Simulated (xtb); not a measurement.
C₉H₁₁, doublet, at a GFN2-xTB geometry.

xtb was given this input:
```
$ xtb mol.xyz --gfn 0 --uhf 1 --gbsa methanol --json

# file mol.xyz
20

C      2.70229139    -1.12308336     0.07838881
C      1.31544169    -0.55550808     0.04098586
C      0.19817728    -1.34192092     0.03647572
C     -1.09811859    -0.90797608     0.00112288
C     -2.26493714    -1.84888095    -0.01314888
C     -1.27836324     0.47580586    -0.03572301
C     -0.19225501     1.34086178    -0.03462973
C     -0.42276435     2.82485836    -0.06495305
C      1.09348933     0.82413263     0.00399730
H      2.89148621    -1.71105577    -0.81904647
H      2.81762534    -1.78141539     0.93803085
H      3.44411780    -0.33071180     0.13968806
H     -3.19335389    -1.31792891     0.18247984
H     -2.34123449    -2.33334072    -0.98662019
H     -2.13498325    -2.62635073     0.73707748
H     -2.28376020     0.87430878    -0.06398168
H     -0.90159106     3.15082072     0.85821617
H     -1.07716005     3.09260025    -0.89308644
H      0.51548738     3.36268194    -0.17438112
H      1.94559785     1.49065645     0.00652816
```

Q: What total energy does GFN0-xTB with GBSA(methanol) (xtb) give?

A: -25.0224 Eh

Q: Give the partial charges in atom order at the level GFN0-xTB with GBSA(methanol).

A: C1 -0.47, C2 0.14, C3 -0.21, C4 0.14, C5 -0.47, C6 -0.20, C7 0.11, C8 -0.47, C9 -0.20, H10 0.16, H11 0.16, H12 0.15, H13 0.15, H14 0.16, H15 0.16, H16 0.11, H17 0.16, H18 0.16, H19 0.15, H20 0.11
